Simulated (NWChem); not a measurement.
|  | SMILES | formula | geometry optimised at |
|---|---|---|---|
| A | [SiH3][O][Be][SH] | BeSiH4SO | PBE0/def2-SVP |
| B | [Cd]([O][SiH3])[SH] | CdSiH4SO | PBE0/def2-SVP |
| C | [F][Ca][F] | CaF2 | PBE0-D3(BJ)/def2-TZVP |
| D | O([Te]S)[SiH3] | SiH4TeSO | PBE0/def2-SVP |

### Question
Rank by vertical ionisation energy (ΔSCF), lowest first, as NWChem gives it at B3LYP/def2-SVP; def2 core potentials past Kr. Flexible species stand in one conformer each, which need not be the lowest.

### Answer
D (8.53 eV), B (9.36 eV), A (9.69 eV), C (11.18 eV)
